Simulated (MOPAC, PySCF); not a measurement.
[Zn(CH3)(N(CH3)2)], neutral singlet in the gas phase. 

Cartesian coordinates (Å):
```xyz
14

Zn    -0.0992     0.0305    -0.0011
C      0.7672     1.7522    -0.1209
H      1.6061     1.7345    -0.8478
H      1.1801     2.0492     0.8665
H      0.0528     2.5404    -0.4389
N     -0.9181    -1.5992     0.1178
C     -1.6606    -2.1939    -0.9691
C     -0.8887    -2.4162     1.3085
H     -1.2400    -3.1842    -1.2919
H     -2.7358    -2.3864    -0.7070
H     -1.6616    -1.5378    -1.8666
H     -1.9135    -2.6225     1.7196
H     -0.4185    -3.4213     1.1341
H     -0.3090    -1.9276     2.1217
```
Charge 0, spin multiplicity 1.

All levels are single points at this geometry (BP86-D3(BJ)/def2-SVP); Pople sets use spherical d functions. Orbital energies aren't observables, and empty levels follow the basis.

```csv
level,HOMO (eV),LUMO (eV),gap (eV),dipole (D),"vertical IE, Delta-SCF (eV)"
B3LYP-D3(BJ)/def2-TZVP in PySCF,-5.37,-0.29,5.08,0.49,–
TPSSh-D3(BJ)/def2-TZVP in PySCF,-4.88,-0.28,4.60,0.45,–
B3LYP/6-31G* (LANL2DZ on Zn) in PySCF,-4.98,0.01,4.98,0.59,7.23
BP86/6-31G* (LANL2DZ on Zn) in PySCF,-4.03,-0.57,3.46,0.61,–
PBE/6-31G* (LANL2DZ on Zn) in PySCF,-3.91,-0.51,3.41,0.61,7.13
AM1 in MOPAC,-8.47,1.09,9.56,0.47,–
```
